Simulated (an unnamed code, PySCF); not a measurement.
AgF, triplet, at a GFN2-xTB geometry (such geometries of metal compounds can be far from the true shape) (the multiplicity is a formal guess) (core potentials on Ag). Base run: CASSCF(4,4)/def2-SVP (PySCF).

Here is a job for PySCF.
```python
from pyscf import gto, scf, mcscf
import numpy

mol = gto.Mole()
mol.atom = '''
    Ag   -0.000000   -0.000000   -0.331953
    F     0.000000    0.000000    1.733533
'''
mol.basis = 'def2-svp'
mol.ecp = {'Ag': 'def2-svp'}
mol.charge = 0
mol.spin = 2
mol.verbose = 4
mol.build()

mf = scf.ROHF(mol)
mf.kernel()
mc = mcscf.CASSCF(mf, 4, 4)
mc.fix_spin_(ss=2.0)
mc.kernel()
occ = numpy.linalg.eigvalsh(mc.fcisolver.make_rdm1(mc.ci, mc.ncas, mc.nelecas))[::-1]
ss = mc.fcisolver.spin_square(mc.ci, mc.ncas, mc.nelecas)[0]
print('natural occupations', occ.round(4), ' <S^2>', round(ss, 4))
```

Programs used: unnamed code, PySCF; a row that names a program was run with it.

Variants of this job, named by their change:

```csv
change,ΔE vs base (kcal/mol),natural occupations,<S^2> of the state,outcome
base,0.000,2.00 1.00 1.00 0.00,2.00,converged
code = unnamed,-5.08,-,-,converged
solver = newton,0.000,2.00 1.00 1.00 0.00,2.00,converged
orbitals = fixed (CASCI); correction = SC-NEVPT2,-294.5,2.00 1.00 1.00 0.00,2.00,converged
"active space = 10 electrons, 8 orbitals",-2.73,2.00 2.00 2.00 2.00 1.00 1.00 0.01 0.01,2.00,converged
"active space = 2 electrons, 4 orbitals",2.55,1.00 1.00 0.00 0.00,2.00,converged
orbitals = fixed (CASCI),2.50,2.00 1.00 1.00 0.00,2.00,converged
"active space = 8 electrons, 7 orbitals",___,___,2.00,converged
"active space = 2 electrons, 3 orbitals",2.55,1.00 1.00 0.00,2.00,converged
"active space = 8 electrons, 6 orbitals",-,-,-,not converged
fix_spin_ = off,0.000,2.00 1.00 1.00 0.00,2.00,converged
```

### Question
Complete the blanks.

### Answer

- active space = 8 electrons, 7 orbitals, ΔE vs base (kcal/mol): -12.93
- active space = 8 electrons, 7 orbitals, natural occupations: 2.00 2.00 2.00 1.00 1.00 0.00 0.00

Active orbitals are taken around the Fermi level unless the row says otherwise; CASSCF can end in different local minima, and two programs can end on different orbitals. Both happen here. The unnamed code ends 5.08 kcal/mol lower with the same (4,4) space, so the base run is not the lowest CASSCF(4,4) solution. The (10,8) run stopped in a higher local minimum: at its best orbitals it could not lie above the smaller (8,7) space. State-averaged rows give the lowest state.

Open shells are given as the SCF converged; they aren't shown to be the lowest states, and a large step between rows can be another state.
